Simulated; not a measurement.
A set of 12 reactions (ligand exchange), with CCSD(T)/CBS values in kJ/mol:

```tsv
reaction	ΔE
`N#COC(F)[SiH3]` + `C=C[Si](O)(O)O` → `C=C[Si](O)(O)O[SiH3]` + `N#COCF`	-131.9
`B[SiH]1CC1=C` + `BNC` → `BN(B)C` + `C=C1C[SiH2]1`	-101.2
`O[Si@H](F)[Si@H](O)F` + HI → `O[SiH](F)I` + `O[SiH2]F`	-121.5
`C[SiH]([AlH2])Cl` + `C/C=C/S` → `C/C=C\[S][AlH2]` + `C[SiH2]Cl`	-124.8
`Cl[Si](Cl)(Cl)[TeH]` + HCl → `Cl[Si](Cl)(Cl)Cl` + H₂Te	-31.3
`C[S][Sn][Cl]` + HBr → `[Cl][Sn][Br]` + CH₃SH	-44.4
`BC(C)B[SiH3]` + `NBF` → `FBN[SiH3]` + `BC(B)C`	-57.2
`C=C=[C]([AlH2])[SiH3]` + `C[SeH]` → `C[Se][AlH2]` + `C=C=C[SiH3]`	-83.6
`Cl[SiH2]Cl` + H₂Se → `Cl[SiH2][SeH]` + HCl	36.5
`BS` + `CBNC` → `BN(C)BC` + H₂S	-4.0
`CC([SiH3])CO` + `C=C(F)S` → `C=C(F)S[SiH3]` + `CCCO`	-70.8
`[CH3][GeH]([F])[SiH2]F` + `B[SiH2]O` → `B[SiH2]O[SiH2]F` + `[CH3][GeH2][F]`	-133.9
```

Program: an electronic-structure code. Geometries: PBE0-D4/def2-TZVP. ΔE: electronic, gas phase. CCSD(T)/CBS adds triple-zeta CCSD(T) − MP2 to the extrapolated MP2 energy (def2 sets, frozen cores). This one scheme is used for every species. Double bonds are as drawn, so ΔE can hold a change between cis and trans. Functionals use def2-TZVPP. Elements past krypton have def2 core potentials. For Br, Ge, I, Se, Sn, Te outer-core shells are correlated without core-valence functions, which leaves a few kJ/mol of doubt a bond. Scalar relativity is left out up to krypton. Each species was taken in one conformer, which may not be the lowest.

Task: Give the mean, mean absolute and largest difference (level minus CCSD(T)/CBS, kJ/mol) for: PBE-D4, r2SCAN-D4, PBE0-D4, ωB97X-V, ωB97M-V, B2PLYP, PBE, HF/def2-TZVPP, CCSD/def2-TZVPP, CCSD(T)/def2-TZVPP, MP2/def2-QZVPP, SCS-MP2/def2-QZVPP, HF/CBS(def2), CCSD/CBS(def2). (Estimate.)

Result: The calculation gave: 
| level | mean | mean absolute | largest |
| --- | --- | --- | --- |
| PBE-D4 | 11.6 | 12.0 | 26.9 |
| r2SCAN-D4 | 3.3 | 5.3 | 13.6 |
| PBE0-D4 | 6.1 | 6.6 | 16.0 |
| ωB97X-V | 1.3 | 3.9 | 8.8 |
| ωB97M-V | -0.5 | 3.4 | -9.6 |
| B2PLYP | 0.2 | 3.7 | -8.0 |
| PBE | 11.4 | 12.2 | 27.7 |
| HF/def2-TZVPP | -10.5 | 15.0 | -24.7 |
| CCSD/def2-TZVPP | -0.5 | 3.8 | -9.0 |
| CCSD(T)/def2-TZVPP | 1.0 | 2.5 | -6.6 |
| MP2/def2-QZVPP | -3.8 | 5.5 | -14.8 |
| SCS-MP2/def2-QZVPP | -4.3 | 5.5 | -10.4 |
| HF/CBS(def2) | -11.3 | 16.0 | -28.0 |
| CCSD/CBS(def2) | -1.6 | 2.4 | -5.5 |

The largest T1 diagnostic in the set is 0.016, for `B[SiH]1CC1=C` (customary mark 0.02).

CCSD(T)/CBS is a level of theory with its own doubt, and the functionals carry their triple-zeta basis error, so these figures describe this set and don't rank the functionals.

Wall-clock times of runs on species here (2 to 15 atoms): PBE-D4/def2-TZVPP single point (47 runs), 0.2 to 8.5 s each on 2 to 4 threads, plus one NVIDIA H100 GPU for one of the runs; B97M-V/def2-TZVPP single point (35 runs), 0.55 to 15 s each on 2 to 4 threads; MP2/def2-QZVPP single point (34 runs), 4.4 to 39 s each on 2 to 4 threads, plus one NVIDIA H100 GPU for 2 of the runs; PBE0-D4/def2-TZVP vibrational analysis (34 runs), 1.5 s to 3.7 min each on 2 to 4 threads. They ran on various AMD EPYC, Arm Neoverse and Intel Xeon processors (where recorded). Some hosts and some GPUs were shared, so the times are rough. The program was a development build.
